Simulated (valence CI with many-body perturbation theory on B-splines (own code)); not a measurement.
**E1 line list for Cm XIV**

Level of theory: relativistic CI+MBPT: five valence electrons over a frozen Dirac-Fock core [Xe] 4f14 5d10, radial functions for each j: 7 s, 7 p, 7 d, 7 f, 4 g, 2 h, with the one-electron correlation potential Σ1, the two-electron term Σ2, the three-electron term Σ3, Breit, model QED; selected CI, second order for the rest, scaled by the run's own slope (own B-spline code, finite nucleus).

No measured levels were compared; by estimate terms of the open shell hold to a few per cent of their energy, and close levels can change places; configurations with another count of f electrons can be misplaced by thousands of cm⁻¹. Among the levels kept, up to 1600 cm⁻¹ of a level comes from second order outside the variational space, and about a tenth of that is noise between levels of different J, which matters for small intervals.

Lines 51 to 100 of 484 in falling wavelength, among levels below 385840 cm⁻¹, chosen from the strongest by gf and those to the six lowest levels. Wavelengths and rates use the calculated energies, so an error of 2000 cm⁻¹ moves a line at 549.0 Å by 1.1 % and its rate by three times that or more. Electric multipoles are in the length gauge, E1 and E2 with the static RPA response of the core. Weak lines are less certain than strong ones. Lines between different terms over intervals too small for the method are left out, as are lines whose strength nearly cancels. Where a level lies close to another of its J and parity, the split of strength between their lines is uncertain. The highest levels of a list are the least certain.

Levels are named by their leading jj configuration (3d3/2^4 stands for four electrons in 3d with j = 3/2), which in mixed levels can hold well under half, so a name can repeat and another be missing. Letters in brackets count levels of one name in rising energy.

```csv
λ vac (Å),Upper,Lower,A (s⁻¹),log gf,Branch %
549.0,(5f5/2 5f7/2^2 6s 6p1/2) J=11/2,(5f5/2 5f7/2^2 6s^2) J=9/2 [a],1.24e+08,-1.17,12.2
548.2,(5f5/2^3 6s 6p1/2) J=5/2 [b],(5f5/2^2 5f7/2 6s^2) J=3/2 [a],1.58e+08,-1.37,3.7
547.9,(5f5/2^2 5f7/2 6s 6p1/2) J=13/2 [a],(5f5/2^2 5f7/2 6s^2) J=11/2 [a],4.58e+08,-0.54,84.1
546.8,(5f5/2^2 6s 6p1/2^2) J=5/2,(5f5/2 5f7/2 6s^2 6p1/2) J=7/2 [b],9.46e+07,-1.59,3.5
546.8,(5f5/2 5f7/2^2 6s 6p1/2) J=9/2,(5f5/2^2 5f7/2 6s^2) J=7/2 [a],1.54e+08,-1.16,30.6
546.6,(5f5/2^2 5f7/2 6s 6p1/2) J=9/2 [e],(5f5/2 5f7/2^2 6s^2) J=7/2 [a],9.96e+07,-1.35,4.8
546.4,(5f5/2^2 5f7/2 6s 6p1/2) J=5/2 [c],(5f5/2^2 5f7/2 6s^2) J=7/2 [b],1.89e+08,-1.29,5.6
545.8,(5f5/2^2 5f7/2 6s 6p1/2) J=11/2 [a],(5f5/2^3 6s^2) J=9/2,3.15e+08,-0.77,53.2
545.4,(5f5/2 5f7/2^2 6s 6p1/2) J=15/2 [a],(5f5/2 5f7/2^2 6s^2) J=13/2 [a],5.27e+08,-0.42,95.5
544.2,(5f5/2^2 5f7/2 6s 6p1/2) J=15/2,(5f5/2^2 5f7/2 6s^2) J=13/2,1.02e+08,-1.14,22.8
543.9,(5f7/2 6s 6p1/2^2 6p3/2) J=9/2,(5f5/2 5f7/2^2 6s^2) J=9/2 [a],3.92e+07,-1.76,1.5
543.7,(5f7/2 6s 6p1/2^2 6p3/2) J=7/2,(5f5/2^2 5f7/2 6s^2) J=7/2 [b],9.77e+07,-1.46,4.4
543.6,(5f5/2^2 5f7/2 6s 6p1/2) J=9/2 [a],(5f5/2^2 5f7/2 6s^2) J=11/2 [a],4.17e+08,-0.73,28.8
542.8,(5f5/2^2 5f7/2 6s 6p1/2) J=3/2 [d],(5f5/2^2 5f7/2 6s^2) J=1/2,1.59e+08,-1.55,3.4
542.4,(5f5/2 6s 6p1/2^2 6p3/2) J=9/2,(5f7/2 6s^2 6p1/2 6p3/2) J=7/2 [a],3.27e+07,-1.84,2.1
541.8,(5f5/2 6s 6p1/2^2 6p3/2) J=1/2,(5f5/2 6s^2 6p1/2 6p3/2) J=1/2,2.48e+08,-1.66,12.3
541.1,(5f5/2 6s 6p1/2^2 6p3/2) J=3/2,(5f5/2 6s^2 6p1/2 6p3/2) J=1/2,1.85e+08,-1.49,11.6
540.6,(5f5/2^3 6s 6p1/2) J=3/2 [b],(5f5/2^3 6s^2) J=5/2,3.58e+08,-1.20,13.3
540.4,(5f5/2^3 6s 6p1/2) J=5/2 [b],(5f5/2^3 6s^2) J=5/2,2.65e+08,-1.16,6.3
540.1,(5f5/2 5f7/2 6s 6p1/2^2) J=7/2 [a],(5f5/2 5f7/2 6s^2 6p1/2) J=5/2 [b],1.34e+08,-1.33,4.9
540.1,(5f7/2^2 6s 6p1/2^2) J=13/2,(5f7/2^2 6s^2 6p1/2) J=13/2,2.61e+07,-1.80,0.9
539.5,(5f5/2 5f7/2 6s 6p1/2^2) J=9/2 [a],(5f7/2^2 6s^2 6p1/2) J=7/2,3.25e+07,-1.85,1.1
538.8,(5f7/2 6s 6p1/2^2 6p3/2) J=11/2,(5f5/2^2 5f7/2 6s^2) J=9/2,5.65e+07,-1.53,3.7
538.6,(5f5/2^3 6s 6p1/2) J=3/2 [a],(5f5/2 6s^2 6p1/2 6p3/2) J=5/2 [b],1.49e+08,-1.59,20.6
538.0,(5f5/2^2 5f7/2 6s 6p1/2) J=9/2 [d],(5f5/2^2 5f7/2 6s^2) J=7/2 [b],4.86e+07,-1.68,2.6
537.8,(5f7/2 6s 6p1/2^2 6p3/2) J=7/2,(5f7/2 6s^2 6p1/2 6p3/2) J=5/2 [b],5.35e+07,-1.73,2.4
537.4,(5f5/2^2 5f7/2 6s 6p1/2) J=9/2 [c],(5f5/2^2 5f7/2 6s^2) J=7/2 [a],1.57e+08,-1.17,21.2
537.1,(5f5/2^2 5f7/2 6s 6p1/2) J=3/2 [b],(5f5/2^2 5f7/2 6s^2) J=5/2 [a],2.68e+08,-1.33,21.8
537.0,(5f5/2^3 6s 6p1/2) J=11/2,(5f5/2^2 5f7/2 6s^2) J=11/2 [a],2.00e+08,-0.98,14.9
536.3,(5f5/2^2 5f7/2 6s 6p1/2) J=1/2 [a],(5f5/2^3 6s^2) J=3/2,9.03e+08,-1.11,68.6
535.8,(5f5/2 6s 6p1/2^2 6p3/2) J=5/2,(5f5/2 6s^2 6p1/2 6p3/2) J=3/2 [b],3.05e+08,-1.10,12.2
535.7,(5f5/2^2 5f7/2 6s 6p1/2) J=5/2 [d],(5f7/2 6s^2 6p1/2 6p3/2) J=3/2,1.58e+08,-1.39,10.2
535.2,(5f5/2^2 5f7/2 6s 6p1/2) J=5/2 [e],(5f7/2 6s^2 6p1/2 6p3/2) J=3/2,6.16e+07,-1.80,1.8
534.7,(5f5/2^3 6s 6p1/2) J=3/2 [b],(5f5/2^3 6s^2) J=3/2,5.41e+08,-1.03,20.1
534.6,(5f5/2^3 6s 6p1/2) J=5/2 [b],(5f5/2^3 6s^2) J=3/2,2.92e+08,-1.13,6.9
534.5,(5f5/2 5f7/2 6s 6p1/2^2) J=5/2 [a],(5f5/2 5f7/2 6s^2 6p1/2) J=3/2 [b],1.39e+08,-1.45,4.4
533.4,(5f5/2 5f7/2 6s 6p1/2^2) J=5/2 [b],(5f7/2^2 6s^2 6p1/2) J=5/2,6.43e+07,-1.78,1.8
533.1,(5f5/2 5f7/2^2 6s 6p1/2) J=9/2,(5f5/2^2 5f7/2 6s^2) J=9/2,1.25e+08,-1.27,24.8
532.9,(5f5/2^2 5f7/2 6s 6p1/2) J=11/2 [b],(5f5/2^2 5f7/2 6s^2) J=9/2,1.32e+08,-1.17,7.1
532.6,(5f5/2^3 6s 6p1/2) J=3/2 [c],(5f5/2^2 5f7/2 6s^2) J=5/2 [a],5.12e+08,-1.06,31.4
532.1,(5f5/2^2 6s 6p1/2^2) J=1/2,(5f5/2 5f7/2 6s^2 6p1/2) J=3/2 [b],2.14e+08,-1.74,7.8
532.0,(5f5/2^2 5f7/2 6s 6p1/2) J=5/2 [e],(5f5/2^2 5f7/2 6s^2) J=7/2 [b],8.61e+07,-1.66,2.6
532.0,(5f5/2^2 5f7/2 6s 6p1/2) J=5/2 [c],(5f5/2^2 5f7/2 6s^2) J=5/2 [a],1.27e+08,-1.49,3.8
531.5,(5f5/2^2 6s 6p1/2^2) J=3/2,(6s^2 6p1/2^2 6p3/2) J=3/2,7.45e+07,-1.90,2.8
530.8,(5f7/2 6s 6p1/2^2 6p3/2) J=7/2,(5f5/2^2 5f7/2 6s^2) J=7/2 [a],1.35e+08,-1.34,6.1
530.8,(5f5/2 5f7/2 6s 6p1/2^2) J=5/2 [b],(5f7/2^2 6s^2 6p1/2) J=3/2,1.52e+08,-1.42,4.2
530.2,(5f5/2^2 5f7/2 6s 6p1/2) J=13/2 [b],(5f5/2 5f7/2^2 6s^2) J=13/2 [a],4.01e+08,-0.63,31.5
530.1,(5f5/2^2 5f7/2 6s 6p1/2) J=5/2 [b],(5f5/2^2 5f7/2 6s^2) J=3/2 [a],5.16e+07,-1.88,0.5
528.5,(5f5/2 5f7/2^2 6s 6p1/2) J=15/2 [b],(5f5/2 5f7/2^2 6s^2) J=15/2,3.72e+08,-0.60,32.6
528.2,(5f5/2^3 6s 6p1/2) J=7/2,(5f5/2 6s^2 6p1/2 6p3/2) J=5/2 [b],1.14e+08,-1.42,5.0
```

(1) How does gf follow from A for the line at 532.9 Å?

Answers

(1) gf = 1.4992 × (2J+1)_upper × A / σ², with σ = 187650 cm⁻¹ and 2J+1 = 12: gf = 0.0675.

The calculation behind this took 20 min of wall time on one thread of Intel Xeon at 2.3 GHz. The host was shared, so the time is rough.
